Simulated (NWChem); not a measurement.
System: InH5O; SMILES of its parts O.[InH3]

Here is an NWChem input.

```
start job
memory heap 200 mb stack 900 mb global 1100 mb
geometry units angstroms noautosym nocenter noautoz
  In    -0.042986    -0.387042     0.019150
  H      1.588242    -0.383629    -0.634897
  H     -0.227021    -0.413200     1.766767
  H     -1.400705    -0.752754    -1.011548
  O     -0.133153     2.058135    -0.019140
  H      0.751340     2.350513    -0.313834
  H     -0.179068     2.335648     0.916559
end
basis spherical
  * library def2-svpd
end
ecp
  In library def2-ecp
end
dft
  xc slater vwn_5
  iterations 150
end
property
  response 1 0.0
end
task dft property
```

Parts of the log:

```
             Northwest Computational Chemistry Package (NWChem) 7.3.0
             --------------------------------------------------------

                             Geometry "geometry" -> ""
                             -------------------------

 Output coordinates in angstroms (scale by  1.889725989 to convert to a.u.)

  No.       Tag          Charge          X              Y              Z
 ---- ---------------- ---------- -------------- -------------- --------------
    1 In                  49.0000    -0.04298600    -0.38704200     0.01915000
    2 H                    1.0000     1.58824200    -0.38362900    -0.63489700
    3 H                    1.0000    -0.22702100    -0.41320000     1.76676700
    4 H                    1.0000    -1.40070500    -0.75275400    -1.01154800
    5 O                    8.0000    -0.13315300     2.05813500    -0.01914000
    6 H                    1.0000     0.75134000     2.35051300    -0.31383400
    7 H                    1.0000    -0.17906800     2.33564800     0.91655900

 Effective nuclear repulsion energy (a.u.)     161.7715989352

                                 NWChem DFT Module
                                 -----------------

 Summary of "ao basis" -> "ao basis" (spherical)
 ------------------------------------------------------------------------------
       Tag                 Description            Shells   Functions and Types
 ---------------- ------------------------------  ------  ---------------------
 In                        def2-svpd                12       32   5s4p3d
 H                         def2-svpd                 4        8   2s2p
 O                         def2-svpd                 9       23   4s3p2d

            General Information
            -------------------
          SCF calculation type: DFT
          Wavefunction type:  closed shell.
          No. of atoms     :     7
          No. of electrons :    34
           Alpha electrons :    17
            Beta electrons :    17
          Charge           :     0
          Spin multiplicity:     1
          Use of symmetry is: off; symmetry adaption is: off
          Maximum number of iterations: 150
          AO basis - number of functions:    95
                     number of shells:    41
          Convergence on energy requested:  1.00D-06
          Convergence on density requested:  1.00D-05
          Convergence on gradient requested:  5.00D-04

              XC Information
              --------------
                        Slater Exchange Functional  1.000 local
                      VWN V Correlation Functional  1.000 local

             Grid Information
             ----------------
          Grid used for XC integration:  medium
          Radial quadrature: Mura-Knowles
          Angular quadrature: Lebedev.
          Tag              B.-S. Rad. Rad. Pts. Rad. Cut. Ang. Pts.
          ---              ---------- --------- --------- ---------
          In                  1.55      123          11.0       590
          H                   0.35       45          11.0       434
          O                   0.60       49          12.0       434
          Grid pruning is: on
          Number of quadrature shells:   397
          Spatial weights used:  Erf1

      Superposition of Atomic Density Guess
      -------------------------------------

 Sum of atomic energies:        -295.23939521

      Non-variational initial energy
      ------------------------------

 Total energy =    -266.668106
 1-e energy   =    -594.384266
 2-e energy   =     250.069248
 HOMO         =      -0.324529
 LUMO         =      -0.005732

   convergence    iter        energy       DeltaE   RMS-Dens  Diis-err
 ---------------- ----- ----------------- --------- --------- ---------
 d= 0,ls=0.0,diis     1   -267.3214820829 -3.45D+02  1.55D-02  4.46D-01
 d= 0,ls=0.0,diis     2   -267.3007479325  2.07D-02  6.91D-03  7.50D-01
 d= 0,ls=0.0,diis     3   -267.3638928823 -6.31D-02  1.89D-03  1.01D-01
 d= 0,ls=0.0,diis     4   -267.3734966965 -9.60D-03  4.83D-04  1.05D-03
 d= 0,ls=0.0,diis     5   -267.3736520459 -1.55D-04  1.29D-04  8.79D-05
  Resetting Diis
 d= 0,ls=0.0,diis     6   -267.3736637587 -1.17D-05  2.55D-05  2.38D-06
 d= 0,ls=0.0,diis     7   -267.3736641050 -3.46D-07  8.25D-06  8.79D-08

         Total DFT energy =     -267.373664104962
      One electron energy =     -595.688339375545
           Coulomb energy =      276.748842483897
    Exchange-Corr. energy =      -26.081079214540
 Nuclear repulsion energy =       77.646912001225

 Numeric. integr. density =       33.999945580196

                       DFT Final Molecular Orbital Analysis
                       ------------------------------------

 Vector   15  Occ=2.000000D+00  E=-3.252728D-01
              MO Center= -1.4D-01,  1.0D+00, -3.8D-02, r^2= 3.3D+00
   Bfn.  Coefficient  Atom+Function         Bfn.  Coefficient  Atom+Function
  ----- ------------  ---------------      ----- ------------  ---------------
    62      0.461827  5 O  py                 3      0.392302  1 In s
    65      0.312408  5 O  py                 1     -0.227663  1 In s
    61     -0.188188  5 O  px                49      0.136684  4 H  s
    63     -0.136720  5 O  pz                 4      0.128291  1 In s
    13     -0.128010  1 In py                64     -0.124402  5 O  px

 Vector   16  Occ=2.000000D+00  E=-2.398271D-01
              MO Center=  4.6D-01, -3.8D-01,  4.0D-01, r^2= 3.3D+00
   Bfn.  Coefficient  Atom+Function         Bfn.  Coefficient  Atom+Function
  ----- ------------  ---------------      ----- ------------  ---------------
    14      0.312690  1 In pz                33     -0.303317  2 H  s
    41      0.302921  3 H  s                 12     -0.236884  1 In px
    34     -0.164844  2 H  s                 42      0.164621  3 H  s
    20     -0.132246  1 In d  0              17      0.113249  1 In pz
    11     -0.094638  1 In pz                 8     -0.087992  1 In pz

 Vector   17  Occ=2.000000D+00  E=-2.387986D-01
              MO Center= -4.7D-01, -5.2D-01, -3.0D-01, r^2= 3.3D+00
   Bfn.  Coefficient  Atom+Function         Bfn.  Coefficient  Atom+Function
  ----- ------------  ---------------      ----- ------------  ---------------
    49      0.348038  4 H  s                 12     -0.313164  1 In px
    14     -0.237750  1 In pz                33     -0.179333  2 H  s
    41     -0.180000  3 H  s                 50      0.175950  4 H  s
    21      0.141120  1 In d  1              15     -0.117314  1 In px
    34     -0.098739  2 H  s                 42     -0.099103  3 H  s

 Vector   18  Occ=0.000000D+00  E=-7.382428D-02
              MO Center=  2.1D-01,  9.5D-01,  2.2D-01, r^2= 6.5D+00
   Bfn.  Coefficient  Atom+Function         Bfn.  Coefficient  Atom+Function
  ----- ------------  ---------------      ----- ------------  ---------------
    16      0.741080  1 In py                13      0.403274  1 In py
    68      0.369843  5 O  py                 5      0.291396  1 In s
     4      0.285009  1 In s                 59     -0.243448  5 O  s
    60     -0.244073  5 O  s                 58     -0.239106  5 O  s
    81      0.110305  6 H  s                 89      0.110298  7 H  s

 Vector   19  Occ=0.000000D+00  E=-1.861796D-02
              MO Center=  2.3D-01,  3.3D-02,  2.3D-01, r^2= 1.0D+01
   Bfn.  Coefficient  Atom+Function         Bfn.  Coefficient  Atom+Function
  ----- ------------  ---------------      ----- ------------  ---------------
     5      1.152436  1 In s                  4     -0.781474  1 In s
     3     -0.334009  1 In s                 13     -0.319074  1 In py
    62     -0.216058  5 O  py                50      0.184990  4 H  s
    68      0.179359  5 O  py                 1      0.171956  1 In s
    65     -0.163329  5 O  py                60      0.155253  5 O  s

 Vector   20  Occ=0.000000D+00  E=-1.218507D-02
              MO Center=  3.6D-02, -1.6D-01,  8.1D-02, r^2= 7.9D+00
   Bfn.  Coefficient  Atom+Function         Bfn.  Coefficient  Atom+Function
  ----- ------------  ---------------      ----- ------------  ---------------
     4      1.450859  1 In s                  5     -0.557272  1 In s
     3      0.465404  1 In s                 34     -0.407384  2 H  s
    42     -0.407390  3 H  s                 50     -0.403312  4 H  s
    68      0.389739  5 O  py                32     -0.320808  1 In d  2
     1     -0.288706  1 In s                 16      0.284645  1 In py

     Multipole analysis of the density
     ---------------------------------

     L   x y z        total         alpha         beta         nuclear
     -   - - -        -----         -----         ----         -------
     0   0 0 0      0.000000    -17.000000    -17.000000     34.000000

     1   1 0 0      0.403531      1.557778      1.557778     -2.712025
     1   0 1 0      1.188495    -10.246899    -10.246899     21.682293
     1   0 0 1      0.319687     -0.758636     -0.758636      1.836959

     2   2 0 0    -26.795262    -22.884600    -22.884600     18.973937
     2   1 1 0      1.978012      0.910977      0.910977      0.156058
     2   1 0 1     -0.670435      0.360076      0.360076     -1.390586
     2   0 2 0    -18.309850    -96.463691    -96.463691    174.617532
     2   0 1 1      1.714853     -1.298213     -1.298213      4.311279
     2   0 0 2    -26.272023    -22.951070    -22.951070     19.630116

 *** CALLING NEW AORESP DRIVER FOR CLOSED AND OPEN SHELLS ***
 Entering AOResponse driver routine

--------------------------------------------------------------------------------

          -----------------------------------------------
          Solving response equations for perturbing field
          -----------------------------------------------

 number of frequencies:     1
 frequency in a.u.:  0.0000000E+00
 Perturbing field: electric
 Using El. Dipole Length Gauge

 Setting up CPKS with frequency omega =      0.00000000 a.u.

 STATIC response

                                NWChem CPHF Module
                                ------------------

  scftype          =     RHF
  nclosed          =       17
  nopen            =        0
  variables        =     1326
  # of vectors     =        3
  tolerance        = 0.10D-03
  level shift      = 0.00D+00
  max iterations   =       50
  max subspace     =       30

 SCF residual:    6.1512086743394263E-004

Iterative solution of linear equations
  No. of variables     1326
  No. of equations        3
  Maximum subspace       30
        Iterations       50
       Convergence  1.0D-04

   iter   nsub   residual    time
   ----  ------  --------  ---------
     1      3    3.51D+00      17.2
     2      6    1.38D+00      21.5
     3      9    8.27D-01      25.8
     4     12    4.30D-02      30.9
     5     15    9.42D-03      35.6
     6     18    4.68D-04      39.4
     7     21    1.13D-04      43.7
     8     24    3.51D-06      47.4

 Electric Dipole Response Matrix (nonzero elements):

              1        2        3
    1   59.0743   2.5229  -0.3127
    2    2.5229  52.6453   1.8214
    3   -0.3127   1.8214  59.3149

 ------------------------------------------
 average:        57.01152 + I       0.00000

 DFT Linear Response polarizability / au
 Frequency  =       0.0000000 / au
              X              Y              Z
 -----------------------------------------------
 X      59.0743487      2.5229327     -0.3126539
 Y       2.5229239     52.6452916      1.8213968
 Z      -0.3126540      1.8214035     59.3149220
 -----------------------------------------------
 Eigenvalues =      60.1505335     51.3551067     59.5289221
 Isotropic   =      57.0115208
 Anisotropic =       8.5016819
 -----------------------------------------------

 Magnetic Dipole Response Matrix (nonzero elements):

 Exiting AOResponse driver routine
```

Level: LDA (Slater exchange, VWN5)/def2-SVPD with def2 effective core potentials on In. All runs use the structure optimised with PBE-D3(BJ)/def2-SVP. def2 effective core potentials on In; no spin-orbit coupling.
